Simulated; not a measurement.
A geometry optimisation was started from the structure below. CH6OSi2 (intended: SMILES O=C([SiH3])[SiH3]), torsions set: Si4-C2-Si3-H5 = 180 deg, Si3-C2-Si4-H8 = -60 deg.

```xyz
10

O      0.2849    -1.2775    -1.4827
C      0.1094    -0.4907    -0.5678
Si    -1.5941    -0.1847     0.0651
Si     1.5486     0.3874     0.1760
H     -2.5500    -1.0039    -0.6944
H     -1.6742    -0.5391     1.4902
H     -1.9272     1.2376    -0.1020
H      1.3682     1.8381     0.0186
H      2.7807    -0.0298    -0.5094
H      1.6537     0.0626     1.6065
```
Charge 0, spin multiplicity 1.

Task: Does this structure survive relaxation with PBE/def2-TZVP, restricted as run, and what comes out?

Result: After 7 energy evaluations the energy has fallen by 24.62 kJ/mol and the intended bonds are there. The end point (C2v): first-order saddle, 62i cm⁻¹. The set torsions now read -180, -58°. The lowest imaginary mode moves mainly H7, H6, H10, H8, H5. The symmetry of the start probably held the run here.
Displaced along the imaginary mode, the structure relaxes by a further 0.54 kJ/mol and now the bonds are those of the previous point (now against before: another conformation, H–Si–C–O torsions 20/100/143° against 0/121/122°). The end point (C2): minimum. The set torsions now read -160, -37°.

Final geometry:
Bond lengths (Å): O1–C2 1.224, C2–Si3 1.958, C2–Si4 1.958, Si3–H5 1.492, Si3–H6 1.497, Si3–H7 1.497, Si4–H8 1.497, Si4–H9 1.492, Si4–H10 1.497; angles (°): O1–C2–Si3 120.1, O1–C2–Si4 120.1, Si3–C2–Si4 119.9, C2–Si3–H5 110.0, C2–Si3–H6 109.6, C2–Si3–H7 107.1, H5–Si3–H6 111.2, H5–Si3–H7 110.6, H6–Si3–H7 108.3, C2–Si4–H8 109.6, C2–Si4–H9 110.0, C2–Si4–H10 107.1, H8–Si4–H9 111.2, H8–Si4–H10 108.3, H9–Si4–H10 110.6.

Bonds are judged by distance (1.2 times the sum of covalent radii, 1.32 for bridging hydrogen, 1.5 where pieces are held stiffly; atoms across a flat four-ring of two O, N, S or halogen bridges, and doubly bridged s-block atoms, are not joined).
